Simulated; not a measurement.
Mo4+, 38 electrons, occupied as [Kr] 5s2 (not the ground configuration). Method: scalar-relativistic Kohn-Sham, LDA (Slater exchange, Perdew-Zunger correlation), spin-unpolarised, spherical densities, point nucleus; computed with a radial shooting solver on a logarithmic mesh with Libxc functionals.

Local quantities along the radius. ELF = 1/(1 + alpha^2) is the electron localisation function; alpha = (tau - tau_W)/tau_unif compares the Pauli kinetic energy density with that of the uniform gas. tau is taken from the large components.

r (bohr)    ELF    alpha
0.001373  1.000  0.02156
0.001585  1.000  0.02158
0.001816  1.000  0.02173
0.002081  1.000  0.02202
0.002403  0.999  0.02250
0.002753  0.999  0.02314
0.003154  0.999  0.02398
0.003642  0.999  0.02516
0.004173  0.999  0.02658
0.004781  0.999  0.02839
0.005521  0.999  0.03084
0.006326  0.999  0.03381
0.007306  0.999  0.03789
0.00837   0.998  0.04294
0.009589  0.998  0.04960
0.01107   0.997  0.05916
0.01269   0.995  0.07162
0.01454   0.992  0.08908
0.01679   0.987   0.1159
0.01923   0.977   0.1536
0.02204   0.958   0.2105
0.02545   0.915   0.3040
0.02916   0.837   0.4414
0.0334    0.705   0.6465
0.03858   0.528   0.9455
0.0442    0.387    1.259
0.05063   0.315    1.475
0.05848   0.322    1.450
0.067     0.405    1.213
0.07676   0.538   0.9268
0.08864   0.674   0.6959
0.1016    0.752   0.5746
0.1173    0.772   0.5441
0.1344    0.724   0.6181
0.154     0.590   0.8330
0.1778    0.394    1.239
0.2037    0.286    1.581
0.2334    0.311    1.489
0.2695    0.472    1.059
0.3088    0.650   0.7334
0.3538    0.753   0.5720
0.4086    0.778   0.5337
0.4681    0.726   0.6147
0.5363    0.566   0.8766
0.6193    0.318    1.464
0.7096    0.211    1.935
0.8129    0.300    1.528
0.9388    0.586   0.8398
1.076     0.763   0.5571
1.232     0.758   0.5654
1.423     0.562   0.8836
1.63      0.285    1.583
1.883     0.167    2.231
2.157     0.243    1.766
2.472     0.541   0.9203
2.854     0.862   0.3997
3.27      0.965   0.1894
3.747     0.990  0.09941
4.327     0.997  0.05711
4.957     0.999  0.03816
5.68      0.999  0.02848
6.559     0.999  0.02343

On this mesh the ELF has minima near r = 0.051, 0.20, 0.71, 1.9 bohr, which separate the shells, and maxima near 0.0014 (1.00), 0.12 (0.77), 0.41 (0.78), 1.1 (0.76).

Timing: the calculation behind this took 0.15 s (wall time) on one thread (processor not recorded).
